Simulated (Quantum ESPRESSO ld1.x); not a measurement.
ld1.x (Quantum ESPRESSO 7.5) input

```
 &input
    zed=47.0,
    iswitch=1,
    rel=1,
    dft='PZ',
    config='[Ar] 3d7',
    verbosity='high',
    prefix='ld1',
    max_out_wfc=37,
    file_charge='ld1.rho',
 /
```

Command: `OMP_NUM_THREADS=1 ld1.x < ld1.in > ld1.out`

Standard output:

```
     Program LD1 v.7.5 starts

     --------------------------- All-electron run ----------------------------

     scalar relativistic calculation

     atomic number is 47.00
     dft =PZ   lsd =0 sic =0 latt =0  beta=0.20 tr2=1.0E-14
     Exchange-correlation= PZ
                           (   1   1   0   0   0   0   0)
     mesh =2057 r(mesh) =  99.27089 a.u. xmin = -8.00 dx = 0.00800
     1 Ry =  13.60569312 eV, c = 137.03599908

     n l     nl                  e(Ry)          e(Ha)          e(eV)
     1 0     1S 1( 2.00)   -1916.316454136    -958.158227068 -26072.8136015
     2 0     2S 1( 2.00)    -329.689526639    -164.844763319  -4485.6545253
     2 1     2P 1( 6.00)    -301.885170720    -150.942585360  -4107.3569912
     3 0     3S 1( 2.00)    -100.436083709     -50.218041854  -1366.5025334
     3 1     3P 1( 6.00)     -91.296214376     -45.648107188  -1242.1482761
     3 2     3D 1( 7.00)     -77.506692668     -38.753346334  -1054.5322754

     final scf error:  6.2E-15 reached in  35 iterations

     Etot =  -10116.826651 Ry,   -5058.413326 Ha, -137646.438793 eV

     Ekin =   10526.813093 Ry,    5263.406546 Ha,  143224.588505 eV
     Encl =  -23006.910126 Ry,  -11503.455063 Ha, -313024.958881 eV
     Eh   =    2599.707845 Ry,    1299.853922 Ha,   35370.827147 eV
     Exc  =    -236.437463 Ry,    -118.218731 Ha,   -3216.895564 eV

     normalization and overlap integrals

     s(1S/1S) =  1.000000  <r> =   0.0311  <r2> =    0.0013  r(max) =   0.0201
     s(1S/2S) = -0.011552
     s(1S/3S) = -0.004982
     s(2S/2S) =  1.000000  <r> =   0.1347  <r2> =    0.0214  r(max) =   0.1142
     s(2S/3S) = -0.003043
     s(2P/2P) =  1.000000  <r> =   0.1173  <r2> =    0.0168  r(max) =   0.0913
     s(2P/3P) = -0.002505
     s(3S/3S) =  1.000000  <r> =   0.3549  <r2> =    0.1436  r(max) =   0.3256
     s(3P/3P) =  1.000000  <r> =   0.3500  <r2> =    0.1416  r(max) =   0.3179
     s(3D/3D) =  1.000000  <r> =   0.3201  <r2> =    0.1202  r(max) =   0.2602

     ------------------------ End of All-electron run ------------------------
```

Run on one thread of a shared host, so times are rough (Intel(R) Xeon(R) Processor @ 2.60GHz): 0.45 s of CPU time, 1.6 s wall, 35 iterations on 2057 mesh points.
